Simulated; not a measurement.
Consider the cleavage of the Al–Si bond: `CB(F)[SiH2][AlH2]` + `OC[SiH2][SiH3]` → `[AlH2][O]C[SiH2][SiH3]` + `CB(F)[SiH3]`.

Program: an electronic-structure code. Geometries: PBE0-D4/def2-TZVP. ΔE: electronic, gas phase. CCSD(T)/CBS is the MP2 limit (def2-TZVPP, def2-QZVPP) plus CCSD(T) − MP2 in def2-TZVPP, frozen cores. Functionals use def2-TZVPP. Each species was taken in one conformer, which may not be the lowest.

```tsv
level	ΔE (kJ/mol)
ωB97M-V	-132.3
SCS-MP2/def2-TZVPP	-140.0
CCSD/def2-TZVPP	-130.1
MP2/def2-QZVPP	-137.4
```

**Question.** What does CCSD(T)/CBS give? (Estimate.)

**Answer.** The program gave: -127.3 kJ/mol. The listed levels differ from it by -5.0, -12.7, -2.8, -10.1 kJ/mol.

Largest T1 diagnostic among the species: 0.014.

In def2-TZVPP, CCSD(T) changes the Hartree–Fock value by +17.2 kJ/mol (the triples alone add +2.4 kJ/mol) and MP2 changes it by +7.9 kJ/mol. From PBE to PBE0 (25 % exact exchange), in def2-TZVPP and without D4, ΔE moves by −4.4 kJ/mol.

CCSD(T)/CBS has its own doubt, a few kJ/mol and more with outer-core shells, so smaller differences from it don't rank the levels.

Wall-clock times of runs on species here (10 to 14 atoms): PBE0-D4/def2-TZVPP single point (4 runs), 2.8 to 4.9 s each on 2 to 4 threads; PBE0-D4/def2-TZVP vibrational analysis, 2.4 min on 2 threads. They ran on Arm Neoverse V1 or Arm Neoverse V2 (where recorded). Some hosts were shared with other jobs. The program was a development build.
